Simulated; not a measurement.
An input meant for PPAsSb tetrahedron (SbAsP2) (charge 0, triplet).

```yaml
crystal:
  periodic: [false, false, false]
  atoms:
    - {symbol: P, position_ang: [-1.231933, 0.459148, -0.516417]}
    - {symbol: Xx, position_ang: [-0.361902, -0.875330, 1.047848]}
    - {symbol: As, position_ang: [0.685442, 1.172062, 0.618652]}
    - {symbol: Sb, position_ang: [0.908392, -0.755880, -1.150083]}
basis:
  gaussian: {orbitals: STO-3G}
magnetization: {spin_polarized: true, initial_magnetization: 2}
hamiltonian: {xc: {name: HSE06}, dispersion: d3bj}
scf: {omitted_lower_state_checks: [starts]}
output: {forces: true}
```

```sh
$ dft run in.yaml --threads 4 --pin off --events-out ev --progress --plain --max-ram 3916MiB
```

Predict how the program answers.

The input was rejected before any iteration. An element symbol is wrong.
```
Error: YAML parse error: error: line 5 column 16: `Xx` is not an element symbol (H … Og, case-exact)
 --> <input>:5:16
3 |   atoms:
4 |     - {symbol: P, position_ang: [-1.231933, 0.459148, -0.516417]}
5 |     - {symbol: Xx, position_ang: [-0.361902, -0.875330, 1.047848]}
6 |     - {symbol: As, position_ang: [0.685442, 1.172062, 0.618652]}
7 |     - {symbol: Sb, position_ang: [0.908392, -0.755880, -1.150083]}
```

The run behind this (4 atoms in its input) lasted 0.05 s of wall time on 4 threads of Arm Neoverse V1. The host was shared, and the program was a development build.
